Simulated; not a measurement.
Reaction R1 → P1 + P2, each structure at its B3LYP-D3(BJ)/def2-SVP stationary point, reached from a drawn start (curvature not checked).
R1: Cl3La (SMILES [Cl][La]([Cl])[Cl]), charge 0, multiplicity 1.
P1, Cl2La (SMILES [Cl][La][Cl]) (charge 0, multiplicity 2):
```csv
atom,x (Å),y (Å),z (Å)
La,0.0039,0.0053,-0.9130
Cl,2.2048,-0.0063,0.4658
Cl,-2.2086,0.0010,0.4472
```
P2: Cl atom, charge 0, multiplicity 2.

P less R. No zero-point or thermal terms; singlets are restricted closed shells; open shells are unrestricted; no spin–orbit coupling. The spin states of the d-block species are the ones drawn and need not be the lowest.

Cores are frozen in the correlated methods. CBS(a, b) extrapolates the correlation energy as X⁻³ and adds the Hartree–Fock energy of set b.

Codes used: the program. No computed number here is a measurement. Elements past Kr take the def2 small-core potentials, without spin–orbit coupling.

```csv
level,reaction energy (kcal/mol)
HF/def2-SVP,100.92
HF/def2-QZVPP,99.58
B3LYP/def2-TZVPP,117.54
PBE0/def2-TZVPP,120.50
CCSD/def2-TZVPP,120.23
CCSD/def2-QZVPP,122.34
CCSD(T)/def2-SVP,?
CCSD(T)/def2-QZVPP,?
"CCSD(T)/CBS(def2-TZVPP, def2-QZVPP)",?
```

Problem. Some entries are withheld; supply them.

Solution. 
- CCSD(T)/def2-SVP, reaction energy (kcal/mol): 117.72
- CCSD(T)/def2-QZVPP, reaction energy (kcal/mol): 124.27
- CCSD(T)/CBS(def2-TZVPP, def2-QZVPP), reaction energy (kcal/mol): 125.86
